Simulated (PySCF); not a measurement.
Theory: shieldings: GIAO PBE0/pcSseg-1, GFN2-xTB structure, in PySCF 2.14 (gas phase, one conformer, relativity neglected, one averaged value for each set of equivalent atoms).

Chemical shifts δ = σref − σ; ¹H, ¹³C vs TMS, all at this level. Shifts are as computed. Against solution values, carbons near 30 ppm lie about +3 ppm off and those near 130 ppm about +5 ppm. Of 1211 compounds with measured shifts, 218 miss one by over three times the rms of a fit or turn the order of signals round; such compounds aren't used in these exercises.

**Question.** Order these molecules by the shift of their most deshielded carbon-bound hydrogen, lowest δ first.
A. C=Cp1c(C)ccc1C
B. O=Cc1nnco1
C. CP(C)c1ccccc1
D. CO[C@H](C)C(F)=C(F)F

**Answer.** D (4.08 ppm, hydrogen on an allylic sp3 CH bonded to O), A (6.71 ppm, hydrogen on a unsaturated ring CH), C (7.60 ppm, hydrogen on an aromatic CH), B (10.32 ppm, hydrogen on an aldehyde carbonyl carbon).

**Question.** Order these molecules by the shift of their most deshielded carbon, lowest δ first.
A. C=Cp1c(C)ccc1C
B. O=Cc1nnco1
C. CP(C)c1ccccc1
D. CO[C@H](C)C(F)=C(F)F

**Answer.** C (153.3 ppm, substituted aromatic carbon), A (161.2 ppm, unsaturated ring carbon), D (168.1 ppm, fully substituted alkene carbon), B (183.0 ppm, aldehyde carbonyl carbon).

**Question.** How many ¹³C and ¹H signals does each give (equivalence by symmetry and fast rotation, but not about amide C–N or C=N bonds)? `O=Cc1nnco1`, `CP(C)c1ccccc1`, `C=Cp1c(C)ccc1C`, `CO[C@H](C)C(F)=C(F)F`

**Answer.** O=Cc1nnco1: 3 C, 2 H; CP(C)c1ccccc1: 5 C, 4 H; C=Cp1c(C)ccc1C: 5 C, 5 H; CO[C@H](C)C(F)=C(F)F: 5 C, 3 H.

Timing: 4 timed runs behind this (PBE0/pcSseg-1 NMR shielding; inputs of 9 to 20 atoms) took 8.7 s to 1.8 min of wall time each, on one thread of Arm Neoverse V2 (where recorded). Some hosts were shared with other jobs.
